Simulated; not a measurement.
Relaxation of CH$_{4}$Cl$_{2}$Si (8 atoms, charge 0, multiplicity 1), to a largest force component of 0.03 eV/Å in at most 50 steps.

Theory: RKS PBE0-D4/6-31G*.

```xyz
8
Properties=species:S:1:pos:R:3:forces:R:3
Si -0.060 0.103 -0.998 -0.11 0.00 -0.20
C 1.361 -0.042 1.726 0.19 -0.05 -0.01
H 0.407 -0.571 1.800 0.00 0.00 0.00
H 1.999 -0.367 2.554 0.01 0.01 0.00
H 1.200 1.036 1.795 -0.01 0.00 -0.01
H 1.878 -0.287 0.784 -0.08 0.04 0.22
Cl -1.229 1.677 -0.261 0.00 0.01 0.01
Cl -1.285 -1.550 -0.583 0.00 0.00 0.00
```

**Question.** Where does it end, and by what steps?

**Answer.** It converged. The force dipped under the threshold on the way, but the program's further checks kept it going. After 7 steps the energy has fallen by 0.037 eV; Si1 moved furthest, 0.28 Å.

| step | energy less start (eV) | largest force component (eV/Å) | accepted |
| --- | --- | --- | --- |
| 0 | 0.0000 | 0.218 | yes |
| 1 | -0.0331 | 0.107 | yes |
| 2 | -0.0302 | 0.305 | no |
| 3 | -0.0359 | 0.039 | yes |
| 4 | -0.0366 | 0.062 | yes |
| 5 | -0.0371 | 0.009 | yes |
| 6 | -0.0373 | 0.051 | yes |
| 7 | -0.0374 | 0.028 | yes |

```xyz
8
Properties=species:S:1:pos:R:3
Si -0.231 0.151 -1.214
C 1.440 -0.074 1.812
H 0.544 -0.694 1.907
H 2.085 -0.243 2.679
H 1.158 0.982 1.772
H 1.993 -0.348 0.908
Cl -1.315 1.726 -0.366
Cl -1.403 -1.499 -0.683
```

Whether the end is a true minimum wasn't checked by a vibrational analysis.

Run time: 35 s on 1 thread of Arm Neoverse V1 (shared host), peak memory 0.16 GiB.
